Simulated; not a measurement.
A made-up structure of CH2BOSe (charge +1), singlet:

```json
{"atom": "B1", "x (Å)": "-0.3953", "y (Å)": "0.8596", "z (Å)": "-0.1459"}
{"atom": "Se2", "x (Å)": "0.5811", "y (Å)": "-0.3626", "z (Å)": "-1.2843"}
{"atom": "C3", "x (Å)": "0.5460", "y (Å)": "-1.1698", "z (Å)": "0.1709"}
{"atom": "O4", "x (Å)": "0.5365", "y (Å)": "-1.6849", "z (Å)": "1.0580"}
{"atom": "H5", "x (Å)": "-0.5384", "y (Å)": "1.5654", "z (Å)": "-0.8508"}
{"atom": "H6", "x (Å)": "-0.7299", "y (Å)": "0.7924", "z (Å)": "1.0521"}
```

It is relaxed with PBE-D4/def2-SVP and then PBE0-D4/def2-TZVP. Atoms count as bonded within 1.22 times the sum of their covalent radii (H–H: 0.88 Å). The end point is not checked to be a true minimum.

Problem. Does its bonding change? (A judgement: the text doesn't fix the answer.)

Solution. The calculation gives: No: no bond forms or breaks.

Where it ends: The first stage lowers the energy by 2.63 eV in 7 steps. It ends as CH₂BOSe ([BH2][Se][C][O]), total charge +1:
| atom | x (Å) | y (Å) | z (Å) |
| --- | --- | --- | --- |
| B1 | -0.4684 | 1.0528 | -0.2282 |
| Se2 | 0.5528 | -0.3725 | -1.1751 |
| C3 | 0.6445 | -1.4310 | 0.2850 |
| O4 | 0.7145 | -2.1051 | 1.1767 |
| H5 | -0.6978 | 1.9470 | -0.9696 |
| H6 | -0.7456 | 0.9088 | 0.9110 |

Labels in which every atom is bracketed show which atoms are joined, not bond orders.

For scale, one of the runs: PBE0-D4/def2-TZVP relaxation, 153 basis functions, launched by `dft run in.yaml --threads 2 --pin off --events-out ev --progress --plain --max-ram 4352MiB`. The run took about 11 s on 2 CPU threads of an AMD EPYC 9R45 (shared host).
